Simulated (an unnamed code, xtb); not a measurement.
One start, two levels: [H11Si5]+ (intended: bonds 11 H–Si, 4 Si–Si), bond Si5-H15 stretched by 0.5 A.

```xyz
16

Si     0.6801     0.4975     2.1592
Si    -0.0124     0.0186    -0.0188
Si    -2.4086    -0.0755     0.1596
Si     0.9340    -2.1294    -0.5625
Si     0.8231     1.8458    -1.3426
H      0.4123     1.6794     2.9935
H      1.4982    -0.2792     3.1021
H     -2.9278     1.2012     0.6401
H     -2.9414    -0.3901    -1.1612
H     -2.7390    -1.1304     1.1168
H      0.6871    -2.3739    -1.9791
H      2.3658    -2.1277    -0.2813
H      0.2755    -3.1499     0.2501
H      1.3245     2.8914    -0.4511
H      2.2867     1.1618    -2.4512
H     -0.2584     2.3601    -2.1735
```
Charge +1, spin multiplicity 1.

With GFN2-xTB as run in xtb the first stationary point (minimum) lies 90.1 kJ/mol below the start; the intended bonds are there; point group C1.

Task: What does PBE0/def2-TZVP, restricted in the unnamed code give from the same start?

Result: A different structure: the first stationary point (minimum) lies 196.9 kJ/mol below the start; it rearranges (lost Si2–Si3; formed Si1–Si3, Si2–H9); point group Cs.
Distances (Å): Si1–Si2 2.337, Si1–Si3 2.310, Si1–H6 1.476, Si1–H7 1.476, Si2–Si4 2.362, Si2–Si5 2.362, Si2–H9 1.687, Si3–H8 1.478, Si3–H9 1.670, Si3–H10 1.478, Si4–H11 1.480, Si4–H12 1.481, Si4–H13 1.482, Si5–H14 1.482 (the first ones only); angles (°): Si2–Si1–Si3 70.2, Si2–Si1–H6 115.6, Si2–Si1–H7 115.6, Si3–Si1–H6 114.3, Si3–Si1–H7 114.3, H6–Si1–H7 117.9, Si1–Si2–Si4 116.4, Si1–Si2–Si5 116.4, Si1–Si2–H9 91.5, Si4–Si2–Si5 124.8, Si4–Si2–H9 96.7, Si5–Si2–H9 96.7, Si1–Si3–H8 120.8, Si1–Si3–H9 92.9 (the first ones only). PBE0: Another start of this set ends 1.79 kJ/mol lower at this level (bonds 12 H–Si, 5 Si–Si; Cs). Bonds are judged by distance (1.2 times the sum of covalent radii, 1.32 for bridging hydrogen, 1.5 where pieces are held stiffly; atoms across a flat four-ring of two O, N, S or halogen bridges, and doubly bridged s-block atoms, are not joined).
